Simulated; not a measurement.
Spin states of germanium monoxide, started from a rough parent molecule geometry. Each multiplicity (1, 3) was relaxed separately, from its own PBE0/def2-TZVP geometry; that of the singlet:

```xyz
2

Ge     0.8113    -0.0043    -0.0061
O     -0.8113     0.0043     0.0061
```

Charge 0. Energies are electronic, without zero-point terms. Runs at multiplicity 5 are not shown (unconverged, doubtful or too high), so this orders the listed states alone. The multiplicity alone is fixed; the spatial state is the one that the search reached.

Task: Which multiplicity is lowest with frozen-core CCSD(T)/def2-TZVP (unrestricted), and by how much?

Result: Singlet < triplet. The singlet lies lowest; the triplet follows 80.2 kcal/mol above it.

| state | ΔE (kcal/mol) | <S²> of the reference | point group | bonding | Hessian |
|---|---|---|---|---|---|
| singlet | 0.0 | 0.00 | C∞v | same bonds | minimum |
| triplet | 80.2 | 2.03 | C∞v | same bonds | minimum |

- singlet: Distances (Å): Ge1–O2 1.636.
- triplet: Distances (Å): Ge1–O2 1.850.

singlet: The T1 diagnostic is 0.026, a warning sign for a single-reference method.
